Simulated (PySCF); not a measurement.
Geometries of 5 isomers of C7H5NS, from PBE0-D3(BJ)/def2-SVP geometry optimisation, gas phase in PySCF 2.14.0. One conformer each, no zero-point energy, no frequencies.

Question: Which is lowest in electronic energy at this level?
A.
```xyz
14
angstrom
N      3.597    0.464    1.132
C      3.030    0.178    0.159
S      2.281   -0.256   -1.297
C      0.562    0.011   -0.862
C     -0.199   -1.060   -0.392
C     -1.548   -0.862   -0.103
C     -2.126    0.394   -0.286
C     -1.359    1.457   -0.762
C     -0.010    1.270   -1.056
H      0.268   -2.037   -0.251
H     -2.149   -1.695    0.269
H     -3.183    0.545   -0.057
H     -1.812    2.440   -0.906
H      0.602    2.093   -1.430
```
B.
```xyz
14
angstrom
C     -2.063   -0.586   -0.160
C     -0.817   -1.178   -0.298
C      0.321   -0.371   -0.134
C      1.719   -0.683   -0.214
C      2.501    0.408    0.015
S      1.605    1.853    0.335
C      0.106    0.995    0.162
C     -1.198    1.490    0.280
N     -2.254    0.712    0.121
H     -2.970   -1.188   -0.281
H     -0.726   -2.242   -0.528
H      2.114   -1.675   -0.433
H      3.591    0.449    0.014
H     -1.380    2.547    0.510
```
C.
```xyz
14
angstrom
C     -1.677    0.884   -0.008
C     -1.869   -0.490    0.214
C     -0.789   -1.352    0.362
C      0.496   -0.810    0.282
S      2.035   -1.601    0.421
C      2.803   -0.050    0.173
N      2.025    0.962    0.004
C      0.705    0.573    0.059
C     -0.401    1.422   -0.087
H     -2.546    1.536   -0.119
H     -2.884   -0.889    0.273
H     -0.943   -2.418    0.534
H      3.895    0.014    0.170
H     -0.233    2.486   -0.259
```
D.
```xyz
14
angstrom
C     -1.718   -0.983    0.053
C     -1.969    0.393   -0.112
C     -0.934    1.314   -0.170
C      0.378    0.836   -0.060
S      1.889    1.684   -0.092
N      2.817    0.305    0.106
C      2.065   -0.751    0.193
C      0.644   -0.543    0.107
C     -0.422   -1.456    0.163
H     -2.558   -1.680    0.095
H     -3.001    0.743   -0.195
H     -1.139    2.379   -0.298
H      2.538   -1.730    0.324
H     -0.224   -2.523    0.291
```
E.
```xyz
14
angstrom
S      4.833   -0.619    0.066
C      3.267   -0.815    0.015
N      2.095   -1.011   -0.011
C      0.742   -0.856   -0.139
C     -0.109   -1.948    0.084
C     -1.484   -1.788   -0.048
C     -2.022   -0.551   -0.401
C     -1.174    0.535   -0.623
C      0.203    0.391   -0.495
H      0.325   -2.910    0.360
H     -2.143   -2.642    0.128
H     -3.102   -0.431   -0.503
H     -1.588    1.507   -0.900
H      0.876    1.233   -0.666
```

Answer: C. That is `c1nc2ccccc2s1` (benzothiazole), 6.5 kcal/mol below the next.

```json
{"SMILES": "c1ccc2scnc2c1", "atoms numbered as above": "[cH:1]1[cH:2][cH:3][c:4]2[s:5][cH:6][n:7][c:8]2[cH:9]1", "E (Eh)": "-721.84644", "relative (kcal/mol)": "0.0", "relative (kJ/mol)": "0.0", "dipole (D)": "1.29"}
{"SMILES": "c1cc2ccsc2cn1", "atoms numbered as above": "[cH:1]1[cH:2][c:3]2[cH:4][cH:5][s:6][c:7]2[cH:8][n:9]1", "E (Eh)": "-721.83609", "relative (kcal/mol)": "6.5", "relative (kJ/mol)": "27.2", "dipole (D)": "2.73"}
{"SMILES": "c1ccc2sncc2c1", "atoms numbered as above": "[cH:1]1[cH:2][cH:3][c:4]2[s:5][n:6][cH:7][c:8]2[cH:9]1", "E (Eh)": "-721.83335", "relative (kcal/mol)": "8.2", "relative (kJ/mol)": "34.4", "dipole (D)": "2.75"}
{"SMILES": "S=C=Nc1ccccc1", "atoms numbered as above": "[S:1]=[C:2]=[N:3][c:4]1[cH:5][cH:6][cH:7][cH:8][cH:9]1", "E (Eh)": "-721.83157", "relative (kcal/mol)": "9.3", "relative (kJ/mol)": "39.0", "dipole (D)": "3.11"}
{"SMILES": "N#CSc1ccccc1", "atoms numbered as above": "[N:1]#[C:2][S:3][c:4]1[cH:5][cH:6][cH:7][cH:8][cH:9]1", "E (Eh)": "-721.79871", "relative (kcal/mol)": "30.0", "relative (kJ/mol)": "125.3", "dipole (D)": "4.60"}
```

As drawn, the highest has a C≡N group, which the lowest lacks.

Cost: 5 timed runs behind this (PBE0-D3(BJ)/def2-SVP geometry optimisation; inputs of 14 atoms) took 34 s to 1.7 min of wall time each (median 56 s), on one thread of Arm Neoverse V1 (where recorded). Some hosts were shared, so the times are rough.
